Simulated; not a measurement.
Reactions of `FC(F)([SiH3])Cl`.

Isolated molecules relaxed with PBE0-D4/def2-TZVP; ΔE leaves out vibrations. CCSD(T)/CBS adds triple-zeta CCSD(T) − MP2 to the extrapolated MP2 energy (def2 sets, frozen cores). This one scheme is used for every species, atoms too. Functionals use def2-TZVPP. No spin–orbit coupling; open shells (•) take unrestricted orbitals. Spin–orbit coupling would lower the free atoms: a little for C, Cl, F, Si. For Br, Ga outer-core shells are correlated without core-valence functions, so the limit isn't a true one: a few kJ/mol of doubt a bond, and 10 to 20 or more in all where bonds break to atoms. Scalar relativity is left out up to krypton. Each species was taken in one conformer, which may not be the lowest. Close contacts that the SMILES don't draw, and that count in the energies: H···Al 2.00 Å in `C[SiH]([AlH2])N[SiH3]`.

```json
{"reaction": "`FC(F)([SiH3])Cl` + H–F → `FC(F)(F)[SiH3]` + HCl", "PBE0-D4 (eV)": "-0.27", "ωB97M-V (eV)": "-0.31", "CCSD(T)/CBS(def2) (eV)": "-0.21"}
{"reaction": "`FC(F)([SiH3])Cl` + `[SiH3][GaH][SH]` → `[SiH3][S][GaH][SiH3]` + `FC(F)Cl`", "PBE0-D4 (eV)": "-0.91", "ωB97M-V (eV)": "-0.84", "CCSD(T)/CBS(def2) (eV)": "-0.89"}
{"reaction": "`FC(F)([SiH3])Cl` → C• + Cl• + 2 F• + 3 H• + Si•", "PBE0-D4 (eV)": "26.92", "ωB97M-V (eV)": "27.10", "CCSD(T)/CBS(def2) (eV)": "26.96"}
{"reaction": "`FC(F)([SiH3])Cl` + `C[SiH](N)[AlH2]` → `C[SiH]([AlH2])N[SiH3]` + `FC(F)Cl`", "PBE0-D4 (eV)": "-1.06", "ωB97M-V (eV)": "-1.03", "CCSD(T)/CBS(def2) (eV)": "-1.03"}
{"reaction": "`FC(F)([SiH3])Cl` + `OB(O)Br` → `OB(Br)O[SiH3]` + `FC(F)Cl`", "PBE0-D4 (eV)": "-1.13", "ωB97M-V (eV)": "-1.17", "CCSD(T)/CBS(def2) (eV)": "-1.21"}
{"reaction": "`FC(F)([SiH3])Cl` → `F[C](F)Cl`• + `[SiH3]`•", "PBE0-D4 (eV)": "3.44", "ωB97M-V (eV)": "3.73", "CCSD(T)/CBS(def2) (eV)": "3.72"}
```

Largest T1 diagnostic: 0.015, for `F[C](F)Cl`•.

Wall-clock times of runs on species here (2 to 15 atoms): PBE0-D4/def2-TZVPP single point (13 runs), 0.15 to 4.9 s each on 2 to 4 threads, plus one NVIDIA H100 GPU for one of the runs; PBE0-D4/def2-TZVP vibrational analysis (10 runs), 1.2 s to 2.5 min each on 2 to 4 threads, plus one NVIDIA H100 GPU for one of the runs. They ran on various AMD EPYC, Arm Neoverse and Intel Xeon processors (where recorded). Some hosts and some GPUs were shared with other jobs. The program was a development build.
